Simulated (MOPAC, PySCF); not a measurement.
CH₆OSi, SMILES `[SiH2](O)C` (C–Si–O–H torsion 70°), neutral singlet in the gas phase. 

Cartesian coordinates (Å):
```xyz
9

C     -1.1340    -0.1900     0.2348
Si     0.6806    -0.2923    -0.1754
O      1.5099     1.0673     0.2685
H     -1.6247     0.6189    -0.3136
H     -1.6390    -1.1231    -0.0321
H     -1.2864    -0.0166     1.3029
H      1.3232    -1.3947     0.5786
H      0.8316    -0.5419    -1.6380
H      1.3388     1.8725    -0.2259
```
Charge 0, multiplicity 1.

All levels are single points at this geometry (r2SCAN-D4/def2-TZVP); Pople sets use spherical d functions. Orbital energies aren't observables, and empty levels follow the basis.

HF/STO-3G in PySCF gives dipole (D) = 1.35.

Problem. Estimate the dipole (D) from each of these levels: r2SCAN-D4/def2-TZVP in PySCF; B3LYP/6-311+G** in PySCF; B3LYP/6-31G* in PySCF; BP86/6-31G* in PySCF; M06-2X/6-31G* in PySCF; PBE/6-31G* in PySCF; SVWN5/6-31G* in PySCF; HF/3-21G in PySCF; HF/6-31G* in PySCF; AM1 in MOPAC; PM3 in MOPAC; PM7 in MOPAC.

Solution. 
```tsv
level	dipole (D)
r2SCAN-D4/def2-TZVP in PySCF	1.72
B3LYP/6-311+G** in PySCF	1.84
B3LYP/6-31G* in PySCF	1.82
BP86/6-31G* in PySCF	1.82
M06-2X/6-31G* in PySCF	1.82
PBE/6-31G* in PySCF	1.81
SVWN5/6-31G* in PySCF	1.87
HF/3-21G in PySCF	2.15
HF/6-31G* in PySCF	1.90
AM1 in MOPAC	1.50
PM3 in MOPAC	1.50
PM7 in MOPAC	2.09
```
